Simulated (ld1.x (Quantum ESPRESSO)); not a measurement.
PBE RRKJ dataset for terbium, scalar-relativistic all-electron reference.

```
Element                 : terbium
Generator               : ld1.x (Quantum ESPRESSO) 7.5
Type                    : norm-conserving RRKJ (Kleinman–Bylander form)
Functional              : PBE
Relativity              : scalar-relativistic
Frozen core             : [Kr] 4d10
Valence charge          : 19
Reference configuration : 4f9 5s2 5p6 5d0 6s2 6p0
Partial waves           : 5s (bound): rc 2.05 bohr; 5p (bound): rc 1.45 bohr; 5d (bound, empty): rc 3.15 bohr; 4f (bound): rc 0.95 bohr
Local potential         : all-electron potential smoothed inside 1.40 bohr (lloc = -1)
Core correction         : none
```

Occupied shells without a wave of their own: 6s. They enter only through the test configuration that unscreens the potential.

All-electron outer shells of the reference configuration (PBE, scalar-relativistic, ld1.x):

```
shell  level (eV)  outermost node (bohr)  outermost maximum (bohr)
   4p     -280.37                   0.28                      0.53
   4d     -146.92                   0.26                      0.55
   5s      -47.48                   0.64                      1.18
   5p      -24.83                   0.69                      1.35
   6s       -3.70                   1.60                      3.54
   4f       -3.03                      –                      0.56
   5d       -1.30                   0.78                      2.12
   6p       -1.17                   1.96                      4.83
```

(1) Does this generation succeed?

Results:

(1) No. ld1.x (Quantum ESPRESSO) 7.5 stopped with "compute_phi: phi has nodes before r_c": the RRKJ expansion in Bessel functions gave a pseudo-wave with a node inside its radius. Before that it printed "This function has    1 nodes for 0 < r <    1.456".

The calculation behind this lasted 0.16 s of wall time on one thread (processor not recorded).
